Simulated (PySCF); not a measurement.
In(H)2(OH)(HOMe) (CH₇InO₂), SMILES CO.[OH][InH2] (of its parts, which are bonded in the computed structure), neutral, multiplicity 1. Atoms are numbered in the order given.

```xyz
11

In    -0.7023    -0.0399    -0.2348
H     -1.4952    -0.9139     1.0310
H     -0.8616    -0.1448    -1.9596
O      0.1051     1.7026     0.4783
H      0.3381     2.3076    -0.2390
C      2.3967    -0.3672     0.8934
O      1.4695    -1.0223     0.0167
H      2.3913    -0.8273     1.8954
H      2.0394     0.6696     0.9698
H      3.4149    -0.3994     0.4725
H      1.6110    -1.9778     0.0173
```

Coordinates come from a B3LYP-D3(BJ)/def2-SVP optimisation. The def2 effective core potentials stand for the cores of In; spin–orbit coupling is left out.

The numbers are results of ωB97X/def2-TZVP run with PySCF, not measurements.

The molecule is in vacuum.

Computed frontier levels, gap, dipole moment and polarisability:
highest occupied level: -9.98 eV
lowest empty level: 1.30 eV
orbital gap: 11.28 eV
dipole moment: 3.81 D
quadrupole, principal values (traceless, Buckingham form, about the centre of nuclear charge): -11.20, -1.76, 12.96 D·Å
mean static polarisability: 59.4 bohr³ (8.80 Å³)
polarisability, principal values: 54.8, 59.6, 63.8 bohr³
